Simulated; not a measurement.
Spin states of NbH3, started trigonal planar. Each multiplicity (1, 3) was relaxed separately from this start (or a copy with other small noise):

```xyz
4

Nb    -0.0262     0.0093     0.0088
H      1.9374     0.0473     0.0066
H     -0.9788     1.6438     0.0090
H     -0.9324    -1.7004    -0.0244
```

Charge 0. Energies are electronic, without zero-point terms. Only these multiplicities were tried. The multiplicity alone is fixed; the spatial state is the one that the search reached.

Results with r2SCAN/def2-TZVP with def2 ECPs (unrestricted):

| state | ΔE (kcal/mol) | <S²> | point group | bonding | Hessian |
|---|---|---|---|---|---|
| broken-symmetry M_S = 0 state | 7.1 | 0.99 | C2v | same bonds, trigonal planar | minimum |
| triplet | 0.0 | 2.02 | Cs | same bonds, pyramidal, angles summing to 354° | minimum |

- broken-symmetry M_S = 0 state: distances Nb1–H2 1.763 Å, Nb1–H3 1.763 Å, Nb1–H4 1.785 Å; angles at Nb1 119, 121, 121°.
- triplet: distances Nb1–H2 1.770 Å, Nb1–H3 1.770 Å, Nb1–H4 1.785 Å; angles at Nb1 115, 119, 120°.

Spin–orbit coupling is left out, which matters for heavy atoms.
broken-symmetry M_S = 0 state: With <S²> = 0.99, this M_S = 0 solution mixes singlet and triplet and is not a pure singlet.
